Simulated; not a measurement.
The numbers below are computed, except where a source is named.
Correlation energies from several functionals, in hartree. Species: Mc [Rn] 5f14 6d10 7s2 7p3; Cr [Ar] 3d5 4s1. Level of theory: non-relativistic Kohn-Sham, exchange-only PBE, spin-polarised, spherical densities, point nucleus (a radial shooting solver on a logarithmic mesh with Libxc functionals). Every spin shell is full or empty, so the densities are truly spherical. Functionals are evaluated on that one density, not self-consistently.

| functional | Mc | Cr |
|---|---|---|
| PW92 | -12.514 | -1.9346 |
| PZ | -12.532 | -1.9246 |
| Wigner | -6.1763 | -1.1072 |
| PBE | -7.6146 | -0.98094 |
| PBEsol | -8.4569 | -1.1332 |
| LYP | -6.3883 | -1.0063 |
| AM05 | -11.882 | -1.7728 |
| r2SCAN | -7.6682 | -0.99912 |
| B95 | -9.5368 | -1.1518 |
| Tao-Mo | -7.4813 | -0.92159 |

Run times: of two timed runs behind this, the shorter took 0.18 s of wall time and the longer 0.4 s, on one thread (processor not recorded).
